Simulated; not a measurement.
Consider the ligand exchange at the Si–C bond: `C=C[Si](F)(Cl)Cl` + H–F → `F[Si](F)(Cl)Cl` + `C=C`.

Program: an electronic-structure code. Geometries: PBE0-D4/def2-TZVP. ΔE: electronic, gas phase. CCSD(T)/CBS is the MP2 limit (def2-TZVPP, def2-QZVPP) plus CCSD(T) − MP2 in def2-TZVPP, frozen cores. This one scheme is used for every species. DFT in def2-TZVPP. B3LYP here is the variant with VWN-RPA as its local correlation; programs differ in this. Each species was taken in one conformer, which may not be the lowest.

`C=C[Si](F)(Cl)Cl`:

Cartesian coordinates in Å:
```
C 1.032 0.731 -0.967
C 0.722 -0.220 -0.090
Si -0.953 -0.356 0.637
F -1.875 0.790 0.047
Cl -0.916 -0.144 2.657
Cl -1.821 -2.139 0.194
H 2.026 0.810 -1.396
H 0.305 1.468 -1.292
H 1.480 -0.940 0.210
```

H–F:

Z-matrix (Å, degrees):
```
F
H 1 0.920
```

`F[Si](F)(Cl)Cl`:

Z-matrix (Å, degrees):
```
Si
F 1 1.571
Cl 1 2.007 2 109.3
Cl 1 2.007 2 109.3 3 122.7
F 1 1.571 2 107.7 3 -118.7
```

`C=C`:

```xyz
6

C    -0.651    0.089   -0.080
C     0.651   -0.089    0.080
H    -1.170   -0.264   -0.964
H    -1.252    0.596    0.667
H     1.170    0.264    0.964
H     1.252   -0.596   -0.667
```

```csv
level,ΔE (kJ/mol),difference from CCSD(T)/CBS
revPBE-D4,-112.8,14.6
r2SCAN-D4,-133.2,-5.8
B97M-V,-139.8,-12.4
PBE0-D4,-120.3,7.1
B3LYP-D4,-128.8,-1.4
r2SCANh-D4,-132.8,-5.4
r2SCAN,-135.3,-7.9
B3LYP,-139.4,-12.0
r2SCAN0,-134.8,-7.4
CAM-B3LYP,-142.2,-14.8
CCSD/def2-SVP,-125.6,1.8
MP2/def2-TZVPP,-125.6,1.8
CCSD(T)/def2-TZVPP,-129.2,-1.8
MP2/def2-QZVPP,-125.4,2.0
HF/CBS(def2),-156.2,-28.8
CCSD/CBS(def2),-131.4,-4.0
CCSD(T)/CBS,-127.4,0
```

Problem. What do rigid-rotor, harmonic-oscillator terms from PBE0-D4/def2-TZVP frequencies (298.15 K, 1 bar) make of the CCSD(T)/CBS value? (Best estimate.)

Solution. Computed: ΔZPE = +4.9 kJ/mol, ΔH = -125.7 kJ/mol, ΔS = 0 J/(mol·K), ΔG = -125.6 kJ/mol.

Largest T1 diagnostic among the species: 0.011.

Leaving LDA and LC-ωPBE aside and taking each functional with its dispersion term where it has one, the values spread over 27.0 kJ/mol, from B97M-V to revPBE-D4. LDA lies +3.2 kJ/mol from PBE without D4. In def2-TZVPP, CCSD(T) changes the Hartree–Fock value by +24.0 kJ/mol (the triples alone add +4.0 kJ/mol) and MP2 changes it by +27.6 kJ/mol.

CCSD(T)/CBS has its own doubt, a few kJ/mol and more with outer-core shells, so smaller differences from it don't rank the levels.

Wall-clock times of runs on species here (2 to 9 atoms): revPBE-D4/def2-TZVPP single point (4 runs), 0.15 to 2 s each on 2 to 4 threads; LC-wPBE/def2-TZVPP single point (3 runs), 0.65 to 2.6 s each on 2 to 4 threads; B97M-V/def2-TZVPP single point (4 runs), 0.45 to 7 s each on 2 to 4 threads; PBE0-D4/def2-TZVP vibrational analysis (4 runs), 1.2 s to 2 min each on 2 to 4 threads, plus one NVIDIA H100 GPU for one of the runs. They ran on AMD EPYC 7R13 or Intel Xeon 6975P-C (where recorded). Some hosts and some GPUs were shared, and the program was a development build.
